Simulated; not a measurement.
Molecule: CH$_{2}$N, charge 0, multiplicity 2. 
Geometry from a B3LYP-D3(BJ)/def2-TZVP optimisation:
```xyz
4

C     -0.0120     0.0143    -0.5005
N      0.0177    -0.0210     0.7362
H      0.8654     0.3150    -1.0886
H     -0.9171    -0.2537    -1.0620
```
Charge 0, spin multiplicity 2.

Basis-set convergence of Hartree-Fock and MP2 correlation energies (hartree) with the program. Valence correlation only, unless marked. Open shells are spin-unrestricted. No spin-orbit coupling. No relativistic terms.

The UHF reference is spin-contaminated (<S^2> 0.18 over the pure value in the largest basis). 

```json
[
 {"basis": "aug-cc-pVDZ", "functions": "64", "E(HF)": "-93.44614", "E(corr, MP2)": "-0.25839"},
 {"basis": "aug-cc-pVTZ", "functions": "138", "E(HF)": "[?]", "E(corr, MP2)": "[?]"}
]
```

Question: Fill in the missing entries.

Answer: 
- aug-cc-pVTZ, E(HF): -93.46725
- aug-cc-pVTZ, E(corr, MP2): -0.31485
